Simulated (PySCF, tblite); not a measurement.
Isomers of C4H4FO2S (doublet state), one GFN2-xTB conformer each. Single-point energies are computed at B3LYP/pcH-1 (PySCF, gas phase, no added dispersion term), electronic only. GFN2-xTB treats the open shell by occupation alone, and not every SCF solution was tested for stability.

Problem. Rank them by B3LYP/pcH-1 energy, lowest first (kcal/mol).
A. `[OH:1][C:2]1=[C:3]([OH:4])[S:5][C@@H:6]([F:7])[CH:8]1` (doublet state) with H–O1–C2–C3 -177°, C2–C3–O4–H 0°
B. `C[C]1OC(=S)O[C@H]1F` [radical]
C. `[C]1(F)C=CS(=O)(=O)C1` [radical]

Solution. B (0.0), A (1.6), C (50.5).

Neighbours under 5.0 kcal/mol apart (C[C]1OC(=S)O[C@H]1F and OC1=C(O)S[C@@H](F)[CH]1) can change places with a better method, another conformer or zero-point energy. GFN2-xTB itself gives, in the same order: 0.0, 8.9, 32.7. Both levels put the same isomer lowest; measured from each level's own lowest isomer, the values differ by up to 17.8 kcal/mol (O=S1(=O)C=C[C](F)C1: 32.7 against 50.5).

Problem. What happens when harmonic zero-point energies from GFN2-xTB frequencies are added?

Solution. 
| SMILES | ZPE (kcal/mol) | electronic (kcal/mol) | with ZPE (kcal/mol) |
| --- | --- | --- | --- |
| C[C]1OC(=S)O[C@H]1F | 47.0 | 0.0 | 0.0 |
| OC1=C(O)S[C@@H](F)[CH]1 | 46.4 | 1.6 | 1.1 |
| O=S1(=O)C=C[C](F)C1 | 46.4 | 50.5 | 49.9 |

The zero-point energies span 0.6 kcal/mol. The order is unchanged.

Wall-clock times with 12 atoms in the input: PySCF (3 runs), 67 to 73 s each. They ran on one thread of Arm Neoverse V1 or Arm Neoverse V2. The hosts were shared with other jobs.
